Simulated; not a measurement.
Consider the redistribution: `O[SiH](Cl)O[Si](O)(F)F` + `BC` → `B[Si](O)(F)F` + `CO[SiH](O)Cl`.

Computed with an electronic-structure code on PBE0-D4/def2-TZVP structures; ΔE is electronic, products minus reactants. CBS: MP2 limit from def2 TZ/QZ plus the TZ coupled-cluster correction, frozen cores. This one scheme is used for every species. One conformer a species, not always the lowest.

`O[SiH](Cl)O[Si](O)(F)F`:

Z-matrix (Å, degrees):
```
Si
Cl 1 2.045
O 1 1.638 2 107.0
O 1 1.621 2 111.3 3 121.3
H 1 1.465 2 109.4 3 -118.7
Si 3 1.601 1 137.8 2 82.9
H 4 0.962 1 117.4 2 -72.6
F 6 1.575 3 111.3 1 -111.5
O 6 1.622 3 107.5 1 10.0
F 6 1.574 3 110.0 1 131.4
H 9 0.958 6 119.8 3 -173.0
```

`BC`:

Cartesian coordinates in Å:
```
B 0.461 0.565 0.491
C -0.283 -0.456 -0.404
H 0.789 0.280 1.608
H 0.667 1.683 0.110
H -0.091 -1.505 -0.171
H -1.346 -0.284 -0.157
H -0.197 -0.282 -1.478
```

`B[Si](O)(F)F`:

Cartesian coordinates in Å:
```
B -0.188 -0.128 1.491
Si 0.167 -0.222 -0.477
O -0.143 1.222 -1.150
F 1.684 -0.649 -0.708
F -0.679 -1.332 -1.245
H -0.851 -0.943 2.056
H 0.284 0.761 2.131
H -0.275 1.291 -2.097
```

`CO[SiH](O)Cl`:

```xyz
10

C    -1.170   -0.450   -1.062
O    -0.608   -0.313    0.226
Si    0.698    0.566    0.621
O     1.106    0.251    2.158
Cl    2.219    0.070   -0.676
H    -0.433   -0.824   -1.777
H    -1.993   -1.163   -0.995
H    -1.564    0.505   -1.425
H     0.480    2.017    0.519
H     1.264   -0.660    2.413
```

```
                 species  HF/CBS(def2) energy (Eh)
`O[SiH](Cl)O[Si](O)(F)F`               -1463.32098
                    `BC`                 -65.47172
          `B[Si](O)(F)F`                -589.45146
          `CO[SiH](O)Cl`                -939.23852
```

(1) Work out ΔE.

Largest T1 diagnostic among the species: 0.012.

## Answers

(1) ΔE = (-589.45146) + (-939.23852) − (-1463.32098) − (-65.47172) = 0.10272 Eh = +64.5 kcal/mol. CCSD(T)/CBS gives +63.0 kcal/mol.

From PBE to PBE0 (25 % exact exchange), in def2-TZVPP and without D4, ΔE moves by +2.8 kcal/mol. The D4 term adds +1.6 kcal/mol with B3LYP and +0.9 kcal/mol with PBE0; it sums over pairs of atoms, weighted by their polarisabilities, and B3LYP, whose exchange is more repulsive, gets the larger term.

B3LYP here is the variant with VWN-RPA as its local correlation; programs differ in this.

Wall times of runs on species here (7 to 11 atoms): PBE0-D4/def2-TZVPP single point (4 runs), 1.3 to 11 s each on 2 threads; CCSD(T)/def2-TZVPP single point (4 runs), 3.9 s to 1.9 min each on 2 threads, plus one NVIDIA H100 GPU for 2 of the runs; PBE0-D4/def2-TZVP relaxation (4 runs), 12 to 45 s each on 2 threads, plus one NVIDIA H100 GPU for 2 of the runs; PBE0-D4/def2-TZVP vibrational analysis (3 runs), 38 s to 1.7 min each on 2 threads, plus one NVIDIA H100 GPU for one of the runs. They ran on AMD EPYC 7R13 or Arm Neoverse V2 (where recorded). Some hosts and some GPUs were shared, and the program was a development build.
